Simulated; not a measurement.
Computed with an electronic-structure code on PBE0-D4/def2-TZVP structures; ΔE is electronic, products minus reactants. CCSD(T)/CBS is the MP2 limit (def2-TZVPP, def2-QZVPP) plus CCSD(T) − MP2 in def2-TZVPP, frozen cores. This one scheme is used for every species. Each species was taken in one conformer, which may not be the lowest. Close contacts that the SMILES don't draw, and that count in the energies: F···Al 2.06 Å in `[CH3][AlH][SiH2]CF`.

Reaction (formal exchange of groups at the Si–F bond): `FC[SiH2]F` + `[CH3][AlH2]` → `[CH3][AlH][SiH2]CF` + H–F

| level | ΔE (eV) |
| --- | --- |
| CCSD/def2-SVP | 0.93 |
| CCSD/def2-TZVPP | 1.10 |

Problem. What does CCSD(T)/CBS give? (An estimate is asked.)

Solution. The program gave: +1.02 eV. The listed levels differ from it by -0.09, 0.08 eV.

Largest T1 diagnostic among the species: 0.012.

At CCSD(T), def2-SVP lies −0.14 eV from the extrapolated value and def2-TZVPP −0.00 eV. In def2-TZVPP, CCSD(T) changes the Hartree–Fock value by −0.53 eV (the triples alone add −0.08 eV) and MP2 changes it by −0.46 eV.

CCSD(T)/CBS has its own doubt, a few kJ/mol and more with outer-core shells, so smaller differences from it don't rank the levels.

Wall times of runs on species here (2 to 13 atoms): CCSD(T)/def2-SVP single point (4 runs), 0.15 to 7 s each on 2 to 4 threads; CCSD(T)/def2-QZVPP single point (2 runs), 0.75 s to 6.2 min each on 2 threads. The processor was Arm Neoverse V1 (where recorded). Some hosts were shared with other jobs. The program was a development build.
